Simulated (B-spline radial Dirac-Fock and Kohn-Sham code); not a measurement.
**X-ray emission lines of Rn³¹⁺**

System: the Rn³¹⁺ ion, [Kr] 4d10 4f9.

The computed values come from an atomic code on a B-spline grid: relaxed Dirac-Fock hole states (ΔSCF) with Breit and QED corrections and a finite nucleus. A line energy is the difference of two single-hole energies; the list is a selection of electric-dipole transitions between resolved j subshells. Correlation and solid-state effects are left out.

```
 line  energy (keV)  wavelength (Å)
 K-N3        97.706         0.12689
 K-N2        97.536         0.12712
 K-M3        94.887         0.13067
 K-M2        94.262         0.13153
 K-L3        83.790         0.14797
 K-L2        81.070         0.15293
L1-N3        17.359         0.71422
L1-N2        17.189         0.72128
L2-N4        16.870         0.73493
L2-N1        16.322         0.75961
L1-M3        14.540         0.85272
L2-M4        14.334         0.86497
```
